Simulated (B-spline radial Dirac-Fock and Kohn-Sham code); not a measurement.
## Form factor and incoherent scattering function of Np⁷⁶⁺

System: Np⁷⁶⁺ in the configuration [Ne] 3s2 3p5.

Level of theory: Dirac-Fock densities; a radial finite-basis atomic code. f₀ is the Fourier transform of the spherical electron density, S the Waller-Hartree incoherent function, and s = sin θ/λ.

| s (Å⁻¹) | f₀ | S |
| --- | --- | --- |
| 0 | 17.000 | 0.000 |
| 0.05 | 16.997 | 0.004 |
| 0.1 | 16.987 | 0.015 |
| 0.15 | 16.970 | 0.035 |
| 0.2 | 16.947 | 0.061 |
| 0.25 | 16.917 | 0.096 |
| 0.3 | 16.881 | 0.138 |
| 0.35 | 16.839 | 0.187 |
| 0.4 | 16.790 | 0.243 |
| 0.45 | 16.735 | 0.306 |
| 0.5 | 16.673 | 0.376 |
| 0.6 | 16.533 | 0.535 |
| 0.7 | 16.369 | 0.719 |
| 0.8 | 16.184 | 0.924 |
| 0.9 | 15.979 | 1.150 |
| 1 | 15.754 | 1.393 |
| 1.1 | 15.512 | 1.651 |
| 1.2 | 15.255 | 1.922 |
| 1.4 | 14.699 | 2.491 |
| 1.6 | 14.102 | 3.082 |
| 1.8 | 13.478 | 3.680 |
| 2 | 12.840 | 4.271 |
| 2.5 | 11.266 | 5.662 |
| 3 | 9.836 | 6.875 |
| 3.5 | 8.634 | 7.902 |
| 4 | 7.676 | 8.767 |
| 5 | 6.360 | 10.126 |
| 6 | 5.506 | 11.171 |

f₀ starts at the number of electrons, 17, and has fallen to half at s ≈ 3.57 Å⁻¹. The sum of ⟨r²⟩ over the electrons is 0.1802 bohr².

Values without a named source are computed, but for edge energies of neutral atoms, which are taken from tables.
